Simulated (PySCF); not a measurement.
PySCF was given this input:
```python
from pyscf import gto, scf, dft, solvent

mol = gto.M(
    atom='''
C    -1.16553401    0.18073828   -0.27310863
C     0.28464573    0.39919424   -0.16684820
F     1.01770171   -0.57839873    0.40561743
H    -1.59446038    0.89677655   -0.96911708
H    -1.67318377    0.30040910    0.69392193
H    -1.36695734   -0.83331423   -0.61775863
H     0.76061569    1.36212196   -0.11786204
''',
    basis='6-31g*',
    spin=1,
    verbose=3,
)

mf = dft.UKS(mol)
mf.xc = 'b3lyp'
mf = mf.PCM()
mf.with_solvent.method = 'C-PCM'
mf.with_solvent.eps = 78.3553
mf.kernel()
```

Problem. What does this run give for the total energy, number of basis functions, nuclear repulsion energy?

Solution. 
| Property | Result |
|---|---|
| total energy | -178.3902 Eh |
| number of basis functions | 50 |
| nuclear repulsion energy | 72.3326 Eh |

These values belong to the state on which the SCF converged, which isn't shown to be the lowest.
